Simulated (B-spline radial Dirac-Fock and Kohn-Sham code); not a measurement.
Method: ΔSCF Dirac-Fock with Breit, self-energy and vacuum polarisation, finite nucleus, configuration average. Computed with a radial B-spline solver. Free atoms and ions in their tabulated ground configurations, energies from the vacuum level.

Question: Order these levels by binding energy, lowest first.
A. I⁺ 3p1/2
B. Am⁷⁺ 4p3/2
C. Am²⁺ 4d5/2
D. Tm⁺ 3d5/2
E. Am³⁺ 4d5/2
F. Ru⁶⁺ 3s

Answer: F (694.8 eV), C (855.1 eV), E (871.7 eV), A (953.3 eV), B (1282.2 eV), D (1475.7 eV).

Question: Order these levels by binding energy, lowest first.
A. Bk²⁺ 4d3/2
B. Nb⁴⁺ 3p1/2
C. Ir³⁺ 4s
D. Rn⁺ 4p3/2
E. Cd 3p3/2
F. Cs⁷⁺ 3d5/2

Answer: B (438.5 eV), E (627.0 eV), C (742.1 eV), D (814.2 eV), F (826.7 eV), A (978.4 eV).

Question: Order these levels by binding energy, lowest first.
A. Pm³⁺ 2s
B. Hg 2p1/2
C. Ir⁷⁺ 2s
D. U³⁺ 2p3/2
E. Sm⁵⁺ 2p3/2
F. Tb⁵⁺ 2p3/2

Answer: E (6803.8 eV), A (7472.2 eV), F (7594.5 eV), C (13545.1 eV), B (14216.1 eV), D (17197.1 eV).

Question: Order these levels by binding energy, lowest first.
A. Tl⁺ 5p3/2
B. Cr⁺ 3p1/2
C. Tl⁵⁺ 5d
D. Pm⁵⁺ 4f
E. Ag⁴⁺ 4d
F. I⁴⁺ 4d5/2

Answer: B (60.88 eV), E (66.89 eV), D (74.80 eV), C (82.41 eV), A (91.41 eV), F (104.0 eV).

Question: Order these levels by binding energy, lowest first.
A. Lr 3d3/2
B. Hf³⁺ 3s
C. Cf⁴⁺ 3d3/2
D. Fm²⁺ 3p3/2
E. Po²⁺ 3p3/2
F. Cl 1s

Answer: B (2641.8 eV), F (2831.2 eV), E (3326.1 eV), C (4542.3 eV), A (5185.8 eV), D (5434.6 eV).
